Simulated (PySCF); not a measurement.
# `CC(C)(C)[O][Cu]<-[C-]#[O+]`, C5H9CuO2

Cartesian coordinates in Å; atom numbers follow the order of the lines, from 1:
```xyz
17

Cu    0.877    1.004    2.138
C     1.380    1.563    3.670
O     1.716    1.932    4.700
O     0.392    0.458    0.711
C    -0.131   -0.145   -0.419
C    -1.665   -0.057   -0.370
C     0.397    0.587   -1.664
C     0.309   -1.618   -0.451
H    -2.099   -0.519   -1.252
H    -2.039   -0.566    0.517
H    -1.977    0.984   -0.326
H     0.093    1.632   -1.638
H     0.005    0.127   -2.567
H     1.484    0.545   -1.687
H    -0.045   -2.131    0.441
H     1.395   -1.681   -0.476
H    -0.094   -2.114   -1.329
```

Theory: GIAO PBE/def2-SVP (def2-TZVP on Cu) magnetisability, rotational g tensor and spin-rotation constants, non-relativistic, gas phase in PySCF 2.14.0. Geometry: GFN2-xTB.

Give the nuclear spin-rotation constants along the inertial axes (H = +C I·J) beside the isotropic shieldings.

Rotational constants 4.5393, 0.6469, 0.6466 GHz. A star marks the isotopologue with that one atom substituted, in its own axes.
| atom | isotope | Caa (kHz) | Cbb (kHz) | Ccc (kHz) | mean (kHz) | σ (ppm) |
| --- | --- | --- | --- | --- | --- | --- |
| Cu1 | 63Cu | 0.213 | 2.953 | 2.951 | 2.039 | 506.5 |
| H9 | 1H | 0.148 | -0.074 | -0.074 | 0.000 | 30.5 |
| H10 | 1H | -0.405 | -0.035 | -0.035 | -0.158 | 30.5 |
| H11 | 1H | -0.477 | -0.029 | -0.029 | -0.179 | 30.5 |
| H12 | 1H | -0.478 | -0.029 | -0.029 | -0.179 | 30.5 |
| H13 | 1H | 0.154 | -0.075 | -0.075 | 0.001 | 30.6 |
| H14 | 1H | -0.474 | -0.030 | -0.030 | -0.178 | 30.5 |
| H15 | 1H | -0.400 | -0.035 | -0.035 | -0.157 | 30.6 |
| H16 | 1H | -0.481 | -0.029 | -0.029 | -0.180 | 30.5 |
| H17 | 1H | 0.147 | -0.074 | -0.074 | -0.001 | 30.5 |
| C2 | 13C* | 0.068 | 0.329 | 0.329 | 0.242 | 32.7 |
| O3 | 17O* | -0.076 | -0.294 | -0.294 | -0.221 | 13.4 |
| O4 | 17O* | -0.192 | -0.116 | -0.116 | -0.141 | 234.0 |
| C5 | 13C* | 0.711 | 0.157 | 0.157 | 0.341 | 119.9 |
| C6 | 13C* | 0.767 | 0.082 | 0.115 | 0.321 | 157.2 |

Where two moments of inertia are equal or nearly so, the constants along those axes are given as their average.
For the geometry as given, no vibrational averaging.

Run time: the PySCF run behind this (17 atoms in its input) needed 94 s of wall time on one thread of Arm Neoverse N1, with a peak memory of 1 GiB. The host was shared with other jobs.
